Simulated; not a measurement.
Species: Al4+. Configuration: [He] 2s1 2p6 (not the ground configuration). Calculated with a radial shooting solver on a logarithmic mesh with Libxc functionals: Dirac Kohn-Sham, exchange-only PBE, spin-unpolarised, spherical densities, finite nucleus; Fermi nuclear charge, rms radius 3.061 fm.

Unscreened Slater integrals over Kohn-Sham orbitals (cm^-1). Large and small components are both included. Empty in this configuration: 3s1/2.

integral,value
"F0(2p3/2,2p3/2)",353240
"F2(2p3/2,2p3/2)",162750
"F0(2p3/2,2p1/2)",353840
"G2(2p3/2,2p1/2)",162810
"F0(2p3/2,2s1/2)",338130
"G1(2p3/2,2s1/2)",202050
"F0(2p3/2,1s1/2)",496490
"G1(2p3/2,1s1/2)",67209
"F0(2p3/2,3s1/2)",143770
"G1(2p3/2,3s1/2)",13029
"F0(2p1/2,2p1/2)",354450
"F0(2p1/2,2s1/2)",338630
"G1(2p1/2,2s1/2)",202060
"F0(2p1/2,1s1/2)",498430
"G1(2p1/2,1s1/2)",67630
"F0(2p1/2,3s1/2)",143830
"G1(2p1/2,3s1/2)",13023
"F0(2s1/2,2s1/2)",328300
"F0(2s1/2,1s1/2)",464070
"G0(2s1/2,1s1/2)",37733
"F0(2s1/2,3s1/2)",142570
"G0(2s1/2,3s1/2)",10308
"F0(1s1/2,1s1/2)",1720700
"F0(1s1/2,3s1/2)",160440
"G0(1s1/2,3s1/2)",5352.7
"F0(3s1/2,3s1/2)",109340

Cost: the calculation behind this took 0.05 s of wall time on one thread (processor not recorded).
